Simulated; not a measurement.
The numbers below are computed, except where a source is named.
Numerical settings for the francium ion Fr3+, [Hg] 6p4. Code: a radial shooting solver on a logarithmic mesh with Libxc functionals. Model: scalar-relativistic Kohn-Sham, BLYP, spin-polarised, spherical densities, point nucleus; open shells are filled with parallel spins first (spin-orbit coupling, left out, can overturn this in heavy ions). The defaults (mesh step 0.008 in ln r, mesh end at 40 bohr or more with all orbitals vanishing there, Anderson mixing 0.5 over 9 steps, residual threshold near 1e-9 with the energy settled to 1e-9 hartree or 1e-11 of itself, here a cap of 83 iterations) give E = -24257.678 hartree and 6p at -35.877 eV in 15 iterations. Run on one thread of a shared host, so times are rough (Arm Neoverse V1): 0.36 s of CPU time, 0.36 s wall, 15 iterations on 2546 mesh points. Changes against that run (0 stands for a change within the tolerance of the run):

setting                    iterations  converged  E (mhartree)  e(6p) (meV)  CPU (s)
mesh step in ln r 0.03             15        yes       +0.0147            0     0.11
mesh step in ln r 0.005            15        yes             0            0     0.56
mesh step in ln r 0.12              4         no      diverged            -     0.02
mesh end (bohr) 3                  14        yes     +1.25e+03    +1.23e+04     0.32
mesh end (bohr) 1                  83         no     +1.24e+05    +7.63e+05      2.7
residual threshold 1e-13           22        yes             0            0     0.42
residual threshold 0.001           10        yes             0      -0.0527     0.28
mixing 2.5                         17        yes             0            0      0.4
linear mixing, mixing 1            83         no     +3.29e+05    -5.03e+05      4.5
linear mixing, mixing 0.5          30        yes             0            0     0.59
mixing history 20                  20        yes             0            0     0.44
iteration cap 5                     5         no         +8.38        -13.5     0.15

Settings that end as converged yet miss the energy by more than 1 mhartree: mesh end (bohr) 3 (+1.25 hartree). A mesh that ends early acts as a hard wall.
